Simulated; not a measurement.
# Ligand exchange: C3H8BF + C3H5F → C3H9B + C3H4F2

Species: C3H8BF `CCB(C)F`, singlet; C3H5F (allyl fluoride) `C=CCF`, singlet; C3H9B `CBCC`, singlet; C3H4F2 `C=C(F)CF`, singlet. The partners trade F for H: B–F and C–H bonds give way to B–H and C–F.

Shapes, held fixed at every level: PBE0-D4/def2-TZVP. Flexible molecules stand in one conformer, not always the lowest. Programs: an electronic-structure code. Electronic energies: no zero-point or thermal term.

```csv
level,kind,ΔE (kJ/mol),less CCSD(T)/CBS estimate,core time (sum over the molecules)
PBE-D4/def2-TZVPP,GGA,+210.6,-16.1,22 s
r2SCAN-D4/def2-TZVPP,meta-GGA,+216.4,-10.3,38 s
wB97X-V/def2-TZVPP,range-separated hybrid,+215.4,-11.3,63 s
MP2/def2-TZVPP,perturbation theory,+231.3,+4.6,–
CCSD(T)/def2-TZVPP,coupled cluster or CI,+225.8,-0.9,24 min
CCSD/def2-TZVPP,coupled cluster or CI,+226.5,-0.2,–
CCSD(T)/CBS estimate,coupled cluster or CI,+226.7,0.0,27 min
```

The highest level, CCSD(T)/CBS estimate, gives ΔE = +226.7 kJ/mol; the levels span +210.6 to +231.3. The column of differences is taken from that level and isn't an error. No measured value is set beside it here. The CBS estimate extrapolates MP2 from def2-TZVPP and def2-QZVPP and adds CCSD(T) − MP2 in the triple-zeta set, cores frozen. Core time is wall time times threads, on shared x86 and Arm servers, and rough.

Time and hardware: 20 of the runs behind this (inputs of 9 to 13 atoms) needed 1.5 s to 5.4 min of wall time each (median 6.5 s), on 1 to 4 threads of AMD EPYC 9R45 (Zen 5) or Intel Xeon at 2.6 GHz (where recorded). Some hosts were shared, and the program was a development build.
